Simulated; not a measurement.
Reactions of C2H9NOSi, SMILES `C[SiH2]C(N)O`.

Program: an electronic-structure code. Geometries: PBE0-D4/def2-TZVP. ΔE: electronic, gas phase. CCSD(T)/CBS is the MP2 limit (def2-TZVPP, def2-QZVPP) plus CCSD(T) − MP2 in def2-TZVPP, frozen cores. This one scheme is used for every species, atoms too. For atomizations the MP2-based limit and the directly extrapolated one differ by several kJ/mol either way, and by 10 to 25 for some Ge, Se and Sn compounds, so smaller differences from it don't rank the levels. DFT in def2-TZVPP. B3LYP here is the variant with VWN-RPA as its local correlation; programs differ in this. No spin–orbit coupling; open shells (•) take unrestricted orbitals. Spin–orbit coupling would lower the free atoms: a little for C, O, Si. One conformer a species, not always the lowest.

```json
{"reaction": "`C[SiH2]C(N)O` → `CC(O)N[SiH3]`", "ωB97X-V (kJ/mol)": "-45", "B3LYP-D4 (kJ/mol)": "-43", "MP2/CBS(def2) (kJ/mol)": "-47", "r2SCAN-D4 (kJ/mol)": "-41"}
{"reaction": "`C[SiH2]C(N)O` + BH₃ → `B[SiH2]C(N)O` + CH₄", "ωB97X-V (kJ/mol)": "30", "B3LYP-D4 (kJ/mol)": "28", "MP2/CBS(def2) (kJ/mol)": "38", "r2SCAN-D4 (kJ/mol)": "25"}
{"reaction": "`C[SiH2]C(N)O` + H₂S → `NC(O)[SiH2]S` + CH₄", "ωB97X-V (kJ/mol)": "-71", "B3LYP-D4 (kJ/mol)": "-74", "MP2/CBS(def2) (kJ/mol)": "-77", "r2SCAN-D4 (kJ/mol)": "-76"}
{"reaction": "`C[SiH2]C(N)O` + H–F → `C[SiH2]C(O)F` + NH₃", "ωB97X-V (kJ/mol)": "-7", "B3LYP-D4 (kJ/mol)": "-6", "MP2/CBS(def2) (kJ/mol)": "12", "r2SCAN-D4 (kJ/mol)": "-8"}
{"reaction": "`C[SiH2]C(N)O` + H–F → `NC(O)[SiH2]F` + CH₄", "ωB97X-V (kJ/mol)": "-139", "B3LYP-D4 (kJ/mol)": "-142", "MP2/CBS(def2) (kJ/mol)": "-134", "r2SCAN-D4 (kJ/mol)": "-140"}
{"reaction": "`C[SiH2]C(N)O` + `C[O][Al]([OH])[F]` → `NC(O)[SiH2]F` + `C[O][Al]([CH3])[OH]`", "ωB97X-V (kJ/mol)": "44", "B3LYP-D4 (kJ/mol)": "44", "MP2/CBS(def2) (kJ/mol)": "50", "r2SCAN-D4 (kJ/mol)": "45"}
{"reaction": "`C[SiH2]C(N)O` + `OCC(F)(F)F` → `C[SiH2]C(F)(F)F` + `NC(O)CO`", "ωB97X-V (kJ/mol)": "-3", "B3LYP-D4 (kJ/mol)": "-3", "MP2/CBS(def2) (kJ/mol)": "-3", "r2SCAN-D4 (kJ/mol)": "-2"}
{"reaction": "`C[SiH2]C(N)O` → `NCOC[SiH3]`", "ωB97X-V (kJ/mol)": "74", "B3LYP-D4 (kJ/mol)": "75", "MP2/CBS(def2) (kJ/mol)": "87", "r2SCAN-D4 (kJ/mol)": "81"}
{"reaction": "`C[SiH2]C(N)O` → 2 C• + 9 H• + N• + O• + Si•", "ωB97X-V (kJ/mol)": "5024", "B3LYP-D4 (kJ/mol)": "5009", "MP2/CBS(def2) (kJ/mol)": "5053", "r2SCAN-D4 (kJ/mol)": "4997"}
{"reaction": "`C[SiH2]C(N)O` + H₂O → `C[SiH2]C(O)O` + NH₃", "ωB97X-V (kJ/mol)": "0", "B3LYP-D4 (kJ/mol)": "1", "MP2/CBS(def2) (kJ/mol)": "10", "r2SCAN-D4 (kJ/mol)": "-1"}
```

Q: Give the CCSD(T)/CBS values in the same order. (Estimate.)

A: the program gave: -45, 31, -71, 5, -134, 47, -3, 81, 5008, 6 kJ/mol.

Largest T1 diagnostic: 0.012, for `C[O][Al]([OH])[F]`.

Wall-clock times of runs on species here (2 to 14 atoms): PBE0-D4/def2-TZVPP single point (19 runs), 0.15 to 4.1 s each on 2 to 4 threads; B3LYP-D4/def2-TZVPP single point (19 runs), 0.25 to 6 s each on 2 to 4 threads; CCSD(T)/def2-QZVPP single point (7 runs), 0.75 to 19 s each on 2 threads, plus one NVIDIA H100 GPU for one of the runs; PBE0-D4/def2-TZVP relaxation (19 runs), 0.6 to 68 s each on 2 to 4 threads; MP2/def2-QZVPP single point (12 runs), 5.5 to 33 s each on 4 threads; CCSD(T)/def2-TZVPP single point (19 runs), 0.25 s to 5.7 min each on 2 to 4 threads, plus one NVIDIA H100 GPU for one of the runs. They ran on various AMD EPYC, Arm Neoverse and Intel Xeon processors (where recorded). Some hosts and some GPUs were shared with other jobs. The program was a development build.
